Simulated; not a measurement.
All-electron atom: Lv I in [Rn] 5f14 6d8 7s2 7p6 (a chosen configuration; the ground configuration is not known).

Calculated with a radial shooting solver on a logarithmic mesh with Libxc functionals: scalar-relativistic Kohn-Sham, exchange-only LDA, spin-polarised, spherical densities, point nucleus; open shells are filled with parallel spins first (spin-orbit coupling, left out, can overturn this in heavy ions).

Energy parts (eV):
part                   energy
total             -1411359.18
kinetic            1994588.99
electron-nucleus  -3878909.00
Hartree             491906.00
exchange            -18945.18

Orbitals (lengths in bohr, moments of r in powers of bohr; <r^-3> diverges for s and p1/2; r(max) is where P^2 peaks):
orbital  occ.  eigenvalue (eV)    r(max)  <r^-3>      <r^4>       <r>
1s up       1        -214483.4  0.004637       -  4.731e-08  0.009005
1s down     1        -214483.4  0.004637       -  4.731e-08  0.009005
2s up       1        -44540.50   0.03148       -  5.605e-06   0.03801
2s down     1        -44540.39   0.03148       -  5.605e-06   0.03801
2p up       3        -32103.17   0.03034  138800  7.710e-06   0.03968
2p down     3        -32103.06   0.03034  138800  7.710e-06   0.03968
3s up       1        -12042.52   0.09225       -  0.0002034    0.1001
3s down     1        -12042.45   0.09225       -  0.0002034    0.1001
3p up       3        -8752.300    0.1030   37140  0.0003332    0.1119
3p down     3        -8752.232    0.1030   37140  0.0003332    0.1119
3d up       5        -6989.769   0.08574    3060  0.0002729    0.1037
3d down     5        -6989.673   0.08574    3060  0.0002729    0.1037
4s up       1        -3515.973    0.2052       -   0.003793    0.2136
4s down     1        -3515.860    0.2052       -   0.003792    0.2136
4p up       3        -2457.483    0.2349   10950   0.006687    0.2449
4p down     3        -2457.376    0.2349   10950   0.006687    0.2449
4d up       5        -1788.595    0.2381   854.8   0.008163    0.2532
4d down     5        -1788.474    0.2381   854.8   0.008162    0.2532
4f up       7        -1186.139    0.1997   200.7   0.007241    0.2394
4f down     7        -1186.023    0.1997   200.7   0.007240    0.2394
5s up       1        -960.1218    0.4071       -    0.05314    0.4186
5s down     1        -959.8953    0.4071       -    0.05314    0.4186
5p up       3        -604.5788    0.4751    3234     0.1040    0.4929
5p down     3        -604.3560    0.4751    3234     0.1040    0.4929
5d up       5        -357.2089    0.5214   225.6     0.1740    0.5533
5d down     5        -356.9574    0.5214   225.7     0.1737    0.5531
5f up       7        -133.5496    0.5664   40.63     0.3595    0.6402
5f down     7        -133.1597    0.5662   40.73     0.3563    0.6392
6s up       1        -202.8327    0.7940       -     0.8263    0.8339
6s down     1        -202.0395    0.7932       -     0.8206    0.8324
6p up       3        -101.9922    0.9719   726.3      2.081     1.043
6p down     3        -100.6789    0.9701   731.6      2.072     1.041
6d up       5         -32.4705     1.201   36.16      6.737     1.362
6d down     3         -31.0016     1.200   36.05      6.917     1.367
7s up       1         -25.6776     1.678       -      21.41     1.854
7s down     1         -24.6569     1.686       -      22.40     1.872
7p up       3          -6.1799     2.337   85.69      127.1     2.784
7p down     3          -5.8484     2.369   80.29      139.1     2.840

The highest occupied level is 7p down at -5.848 eV. Spin moment in Bohr magnetons: 2. Summed over all electrons, <r^2> = 102.1 bohr^2, which gives a Langevin (diamagnetic) susceptibility term of -80.9 x 10^-6 cm^3/mol.

The run behind this took 0.43 s of wall time on one thread (processor not recorded).
